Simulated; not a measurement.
The numbers below are computed, except where a source is named.
Excited configurations of neutral uranium: one electron is placed in a higher orbital outside [Rn] 5f3 7s2. The ground configuration is [Rn] 5f3 6d1 7s2. Code: a radial shooting solver on a logarithmic mesh with Libxc functionals. Model: Dirac Kohn-Sham, PBE, spin-unpolarised, spherical densities, point nucleus; open shells fill j = l - 1/2 first. Excitation = E - E(ground); binding = E(ion) - E, where the ion is the core of charge +1; n* = 1/sqrt(2 binding) in atomic units, and the quantum defect is n - n*.

| outer orbital | excitation (eV) | binding (eV) | quantum defect | eigenvalue (eV) | <r> (bohr) |
|---|---|---|---|---|---|
| 6f5/2 | 4.721 | 0.938 | 2.191 | -0.423 | 16.50 |
| 7p1/2 | 1.308 | 4.351 | 5.232 | -2.296 | 5.032 |
| 7d3/2 | 4.131 | 1.528 | 4.016 | -0.723 | 11.19 |
| 7f5/2 | 4.993 | 0.666 | 2.481 | -0.366 | 27.62 |

The Delta-SCF ionisation energy is 5.659 eV (NIST Atomic Spectra Database: 6.194 eV, measured). Self-interaction in the functional shifts the binding energies and quantum defects, so they are the method's values and not measured ones. Spin polarisation and multiplet splitting are left out, so open shells lie too high by an amount that depends on their filling.

Beside tabulated values, note that spin-unpolarised runs miss the spin-polarisation part of the exchange energy of open shells.

Run times: 6 timed runs behind this took 0.3 to 0.41 s of wall time each (median 0.3 s), on one thread (processor not recorded).
